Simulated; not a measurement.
Reactions of CH8O2Si2, SMILES `C[SiH](O)O[SiH3]`.

Calculated with an electronic-structure code (gas phase, PBE0-D4/def2-TZVP geometries, no zero-point term in ΔE). CCSD(T)/CBS adds triple-zeta CCSD(T) − MP2 to the extrapolated MP2 energy (def2 sets, frozen cores). This one scheme is used for every species. Functionals use def2-TZVPP. For Ge outer-core shells are correlated without core-valence functions, which leaves a few kJ/mol of doubt a bond. Scalar relativity is left out up to krypton. One conformer a species, not always the lowest.

```json
{"reaction": "`C[SiH](O)O[SiH3]` + `C#CF` → `FC#C[SiH3]` + `C[SiH](O)O`", "PBE0-D4 (kJ/mol)": "53"}
{"reaction": "`C[SiH](O)O[SiH3]` + NH₃ → `N[SiH3]` + `C[SiH](O)O`", "PBE0-D4 (kJ/mol)": "58"}
{"reaction": "`C[SiH](O)O[SiH3]` + `C[SiH2]N[SiH2]Cl` → `[SiH3][SiH2]N[SiH2]Cl` + `CO[SiH](C)O`", "PBE0-D4 (kJ/mol)": "193"}
{"reaction": "`C[SiH](O)O[SiH3]` + `[OH][GeH3]` → `C[SiH](O)[GeH2][OH]` + silanol", "PBE0-D4 (kJ/mol)": "119"}
{"reaction": "`C[SiH](O)O[SiH3]` + `C=C=C(O)Cl` → `C=C=C(Cl)O[SiH3]` + `C[SiH](O)O`", "PBE0-D4 (kJ/mol)": "21"}
```

**Question.** Give the CCSD(T)/CBS values in the same order. (Estimate.)

**Answer.** Computed: 61, 64, 213, 131, 20 kJ/mol.

Largest T1 diagnostic: 0.013, for `C#CF`.

Wall-clock times of runs on species here: PBE0-D4/def2-TZVP vibrational analysis (11 runs), 7.5 s to 6.3 min each. They ran on 2 to 4 threads of various AMD EPYC, Arm Neoverse and Intel Xeon processors (where recorded). Some shared hosts; development build.
